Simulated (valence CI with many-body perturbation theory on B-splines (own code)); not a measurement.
## Md⁸⁸⁺: E2, M1 decay

Method: configuration interaction combined with many-body perturbation theory (CI+MBPT): three valence electrons over a frozen Dirac-Fock core [Ne], a basis of 11 s, 11 p, 10 d, 8 f, 5 g, 2 h functions for each j, with the one-electron correlation potential Σ1, the two-electron term Σ2, the three-electron term Σ3, Breit, model QED; selected CI, second order for the rest, scaled by the run's own slope (own B-spline code, finite nucleus).

The last digits are not significant, and no measured levels were compared; by estimate large intervals hold to a few tenths of a per cent, small ones and those within an open d or f shell to about a per cent.

Lines 1 to 20 of 20 in falling wavelength, among levels below 7656.6 eV, chosen from the decays that carry over 1 % of a level's rate. Wavelengths and rates use the calculated energies. Electric multipoles are in the length gauge, E1 and E2 with the static RPA response of the core. S is in atomic units (e²a₀⁴ for E2 and M2, e²a₀⁶ for E3), for M1 in squared Bohr magnetons. Weak lines are less certain than strong ones. Lines between different terms over intervals too small for the method are left out, as are lines whose strength nearly cancels. The highest levels of a list are the least certain.

Levels are named by their leading jj configuration (3d3/2^4 stands for four electrons in 3d with j = 3/2), which in mixed levels can hold well under half, so a name can repeat and another be missing. Letters in brackets count levels of one name in rising energy.

| λ vac (Å) | Upper | Lower | Type | A (s⁻¹) | S (a.u.) |
| --- | --- | --- | --- | --- | --- |
| 7.484 | (3s 3p3/2 3d5/2) J=9/2 | (3s 3p1/2 3d5/2) J=7/2 | M1 | 2.08e+10 | 3.23e+00 |
| 7.484 | (3s 3p3/2 3d5/2) J=9/2 | (3s 3p1/2 3d5/2) J=7/2 | E2 | 8.60e+08 | 1.80e-04 |
| 7.462 | (3s 3p1/2 3p3/2) J=3/2 [a] | (3s 3p1/2^2) J=1/2 | M1 | 2.18e+10 | 1.34e+00 |
| 7.377 | (3s 3p3/2 3d5/2) J=9/2 | (3s 3p1/2 3d5/2) J=5/2 [a] | E2 | 1.64e+09 | 3.20e-04 |
| 7.336 | (3s 3p1/2 3p3/2) J=5/2 | (3s 3p1/2^2) J=1/2 | E2 | 2.23e+09 | 2.54e-04 |
| 7.246 | (3s^2 3p3/2) J=3/2 | (3s^2 3p1/2) J=1/2 | M1 | 2.10e+10 | 1.18e+00 |
| 7.246 | (3s^2 3p3/2) J=3/2 | (3s^2 3p1/2) J=1/2 | E2 | 2.77e+09 | 1.98e-04 |
| 5.492 | (3s 3p1/2 3d3/2) J=3/2 [a] | (3s^2 3p1/2) J=1/2 | E2 | 1.88e+09 | 3.36e-05 |
| 5.419 | (3s 3p1/2 3d3/2) J=5/2 | (3s^2 3p1/2) J=1/2 | E2 | 7.13e+09 | 1.78e-04 |
| 5.355 | (3p1/2^2 3d3/2) J=3/2 | (3s 3p1/2^2) J=1/2 | E2 | 1.13e+10 | 1.77e-04 |
| 4.655 | (3s 3d5/2^2) J=7/2 | (3s^2 3d5/2) J=5/2 | E2 | 4.65e+10 | 7.26e-04 |
| 4.648 | (3p1/2 3d5/2^2) J=5/2 | (3s 3p1/2 3d5/2) J=5/2 [b] | E2 | 2.99e+10 | 3.48e-04 |
| 4.646 | (3p1/2 3d5/2^2) J=9/2 | (3s 3p1/2 3d5/2) J=7/2 | E2 | 2.74e+10 | 5.30e-04 |
| 4.643 | (3s 3p1/2 3d5/2) J=5/2 [b] | (3s^2 3p1/2) J=1/2 | E2 | 2.61e+10 | 3.02e-04 |
| 4.638 | (3p1/2 3d3/2 3d5/2) J=9/2 | (3s 3p1/2 3d3/2) J=5/2 | E2 | 2.10e+10 | 4.02e-04 |
| 4.620 | (3p1/2^2 3d5/2) J=5/2 | (3s 3p1/2^2) J=1/2 | E2 | 2.25e+10 | 2.53e-04 |
| 4.587 | (3p1/2 3d3/2 3d5/2) J=1/2 | (3s 3p1/2 3d3/2) J=3/2 [a] | E2 | 1.96e+10 | 7.12e-05 |
| 2.402 | (3s^2 4p1/2) J=1/2 | (3s^2 3p3/2) J=3/2 | E2 | 1.48e+12 | 2.11e-04 |
| 2.118 | (3s^2 4p3/2) J=3/2 | (3s^2 3p3/2) J=3/2 | E2 | 8.06e+11 | 1.23e-04 |
| 1.639 | (3s^2 4p3/2) J=3/2 | (3s^2 3p1/2) J=1/2 | E2 | 8.64e+11 | 3.65e-05 |

Run time: a run of the calculation behind this needed 65 s of wall time on one thread of Arm Neoverse V1. The host was shared with other jobs.
